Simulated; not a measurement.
Reaction (ligand exchange at a B–C bond): `BCB(C)O` + `OCS` → `CB(O)SCO` + `BC`

Computed with an electronic-structure code on PBE0-D4/def2-TZVP structures; ΔE is electronic, products minus reactants. CBS: MP2 limit from def2 TZ/QZ plus the TZ coupled-cluster correction, frozen cores. This one scheme is used for every species. Functionals use def2-TZVPP. B3LYP here is the variant with VWN-RPA as its local correlation; programs differ in this. Each species was taken in one conformer, which may not be the lowest.

```tsv
level	ΔE (kJ/mol)	difference from CCSD(T)/CBS
PBE-D4	-65.8	-4.0
r2SCAN-D4	-67.3	-5.5
PBE0-D4	-64.4	-2.6
B3LYP-D4	-64.1	-2.3
ωB97X-V	-61.6	0.2
ωB97M-V	-60.1	1.7
B2PLYP	-62.7	-0.9
PBE	-63.7	-1.9
r2SCAN	-66.6	-4.8
PBE0	-62.5	-0.7
B3LYP	-60.7	1.1
HF/def2-TZVPP	-58.1	3.7
MP2/def2-TZVPP	-64.8	-3.0
SCS-MP2/def2-TZVPP	-62.1	-0.3
CCSD/def2-TZVPP	-58.3	3.5
CCSD(T)/def2-TZVPP	-60.9	0.9
HF/def2-QZVPP	-56.9	4.9
MP2/def2-QZVPP	-64.9	-3.1
SCS-MP2/def2-QZVPP	-62.3	-0.5
HF/CBS(def2)	-56.7	5.1
MP2/CBS(def2)	-65.7	-3.9
CCSD/CBS(def2)	-59.3	2.5
CCSD(T)/CBS	-61.8	0
```

Largest T1 diagnostic among the species: 0.012.

The D4 term adds −3.4 kJ/mol with B3LYP and −1.9 kJ/mol with PBE0; it sums over pairs of atoms, weighted by their polarisabilities, and B3LYP, whose exchange is more repulsive, gets the larger term.

CCSD(T)/CBS has its own doubt, a few kJ/mol and more with outer-core shells, so smaller differences from it don't rank the levels.

Wall-clock times of runs on species here (7 to 13 atoms): PBE0-D4/def2-TZVPP single point (4 runs), 1.2 to 6 s each on 2 to 4 threads, plus one NVIDIA H100 GPU for one of the runs; PBE0-D4/def2-TZVP vibrational analysis (3 runs), 35 s to 2.8 min each on 2 to 4 threads. They ran on various AMD EPYC, Arm Neoverse and Intel Xeon processors (where recorded). Some hosts and some GPUs were shared, and the program was a development build.
